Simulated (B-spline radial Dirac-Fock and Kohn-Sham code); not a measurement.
Widths and yields of inner-shell holes in At⁺

System: the At⁺ ion, [Xe] 4f14 5d10 6s2 6p4.

Calculated with a B-spline atomic structure program, using a relativistic independent-particle model: LDA orbitals of the hole state, radiative multipoles to third order, Auger rates from the Coulomb interaction with a continuum orbital, Dirac-Fock energies.

Partial widths are in eV. Coster-Kronig decay leaves a hole in the same principal shell; its rates are the weakest part of the model, often 1.5 to 2.5 times too large and more for N holes. Holes without an open Auger channel, or with an unreliable SCF state, are not listed.

| hole | radiative | Auger | Coster-Kronig | total | fluorescence yield | lifetime (fs) |
| --- | --- | --- | --- | --- | --- | --- |
| K | 65.9 | 1.83 | 0 | 67.7 | 0.973 | 0.00972 |
| L1 | 1.64 | 2.12 | 11.2 | 14.9 | 0.110 | 0.0442 |
| L2 | 2.84 | 3.02 | 0.798 | 6.65 | ? | ? |
| L3 | 2.45 | 4.18 | 0 | 6.64 | 0.370 | 0.0992 |
| M1 | 0.0693 | 1.41 | 17.6 | 19.0 | 0.00364 | 0.0346 |
| M2 | 0.0769 | 1.52 | 12.1 | 13.7 | 0.00563 | 0.0481 |
| M3 | 0.0836 | 2.00 | 9.09 | 11.2 | 0.00748 | 0.0589 |
| M4 | 0.105 | 2.71 | 0.171 | 2.99 | 0.0351 | 0.220 |
| M5 | 0.0981 | 2.87 | 0 | 2.97 | 0.0330 | 0.222 |
| N1 | 0.00318 | 0.295 | 13.2 | 13.5 | 0.000236 | 0.0488 |
| N2 | 0.00448 | 0.313 | 12.9 | 13.2 | 0.000340 | 0.0499 |
| N3 | 0.00306 | 0.346 | 8.97 | 9.32 | 0.000329 | 0.0706 |
| N4 | 0.00262 | 0.459 | 6.40 | 6.86 | 0.000381 | 0.0959 |
| N5 | 0.00214 | 0.522 | 5.81 | 6.34 | 0.000338 | 0.104 |
| N6 | 4.07e-05 | 0.140 | 0 | 0.140 | 0.000291 | 4.71 |
| N7 | 3.73e-05 | 0.137 | 0 | 0.137 | 0.000272 | 4.80 |

Q: What are the fluorescence yield and the lifetime of the L2 hole?

A: The yield is the radiative width over the total, 0.426, and the lifetime is ħ/Γ = 0.0990 fs.
